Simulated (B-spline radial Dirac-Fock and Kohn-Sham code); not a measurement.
# X-ray lines that fill the 2p3/2 vacancy in Fm⁵⁺

System: the Fm⁵⁺ ion, [Rn] 5f9.

Input file task.json (cfg lists n, l and occupation; rrms is the nuclear radius in fm):

```json
{"items": [{
  "Z": 100,
  "q": 5,
  "cfg": [[1, 0, 2], [2, 0, 2], [2, 1, 6], [3, 0, 2], [3, 1, 6], [3, 2, 10], [4, 0, 2], [4, 1, 6], [4, 2, 10], [4, 3, 14], [5, 0, 2], [5, 1, 6], [5, 2, 10], [5, 3, 9], [6, 0, 2], [6, 1, 6]],
  "A": 257,
  "rrms": 5.8852,
  "do": ["binding", "quiet", "decay"],
  "holes": ["K", "L1", "L2", "L3", "M1", "M2", "M3", "M4", "M5", "N1", "N2", "N3", "N4", "N5", "N6", "N7"]
}]}
```

Command: `python xray_run.py task.json out`

Level of theory: a relativistic independent-particle model: LDA orbitals of the hole state, radiative multipoles to third order, Auger rates from the Coulomb interaction with a continuum orbital, Dirac-Fock energies; an atomic code on a B-spline grid.

```csv
line,multipole,energy (eV),rate (s⁻¹),share (%)
Lℓ (L3-M1),E1,13650.6,4.08e+14,5.09
L3-M2,E2,14080.3,5.46e+12,0.0680
L3-M3,E2,15450.3,5.04e+12,0.0629
Lα2 (L3-M4),E1,16111.0,6.02e+14,7.51
Lα1 (L3-M5),E1,16371.2,5.28e+15,65.8
Lβ6 (L3-N1),E1,18907.0,1.06e+14,1.32
Lβ15 (L3-N4),E1,19794.4,1.25e+14,1.55
Lβ2 (L3-N5),E1,19861.0,1.16e+15,14.4
L3-N6,E2,20274.7,2.20e+12,0.0274
L3-N7,E2,20292.6,1.20e+13,0.150
Lβ7 (L3-O1),E1,20409.7,2.92e+13,0.364
L3-O4,E1,20715.4,2.70e+13,0.336
Lβ5 (L3-O5),E1,20730.0,2.51e+14,3.13
L3-P1,E1,20811.7,6.51e+12,0.0811
```

The listed lines hold 99.9 % of the radiative rate. The radiative width is 5.28 eV in the length form and 5.36 eV in the velocity form; the two differ because the transition energies are not eigenvalue differences of the potential that gave the orbitals.

Values without a named source are computed, but for edge energies of neutral atoms, which are taken from tables.
